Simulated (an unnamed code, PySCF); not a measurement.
System: C₂H₃ (charge +1, singlet). It need not be the lowest isomer of its formula. 
Structure (B3LYP-D3(BJ)/def2-TZVP (unnamed code) minimum search):
```xyz
5

C     -0.6093    -0.0715    -0.0082
C      0.6086    -0.0774     0.0055
H     -1.6878    -0.0752    -0.0204
H      1.6870    -0.0915     0.0174
H      0.0049     1.0601     0.0193
```
Charge +1, spin multiplicity 1.

Total electronic energies in hartree. Correlated levels leave the core frozen unless marked. No spin-orbit coupling. No relativistic terms. Basis-set limits of correlation are two-point, X^-3; Hartree-Fock from the larger set. [CCSD(T)-MP2]/basis is that difference in the basis named.

```
level                                                                program  energy (Eh)
-------------------------------------------------------------  -------------  -----------
HF/aug-cc-pVTZ                                                       unnamed    -77.11100
TPSS/def2-TZVPD                                                        PySCF    -77.63054
M06-L-D4/def2-TZVPD                                            PySCF + dftd4            …
TPSSh-D3(BJ)/def2-TZVPD                                        PySCF + dftd3    -77.62323
LC-wPBE/def2-TZVPD                                                   unnamed    -77.55219
MP2/aug-cc-pVDZ                                                      unnamed    -77.33872
RI-MP2/CBS(cc-pVTZ,cc-pVQZ)                                          unnamed     -77.4444
SCS-MP2/cc-pVDZ                                                      unnamed    -77.33210
SCS-MP2/def2-SVPD                                                    unnamed    -77.27996
CCSD/cc-pVTZ                                                         unnamed    -77.42546
CCSD/def2-TZVPP                                                      unnamed    -77.42673
CCSD(T)/6-31G                                                        unnamed    -77.22919
CCSD(T) with core electrons/cc-pwCVTZ                                unnamed    -77.54158
RI-MP2/CBS(def2-TZVPPD,def2-QZVPPD)+[CCSD(T)-MP2]/def2-TZVPPD        unnamed     -77.4774
CCSD(T)/CBS(def2-TZVPPD,def2-QZVPPD)                                 unnamed     -77.4730
```

Task: Some entries are withheld; supply them.

Result: 
- M06-L-D4/def2-TZVPD, energy (Eh): -77.60595
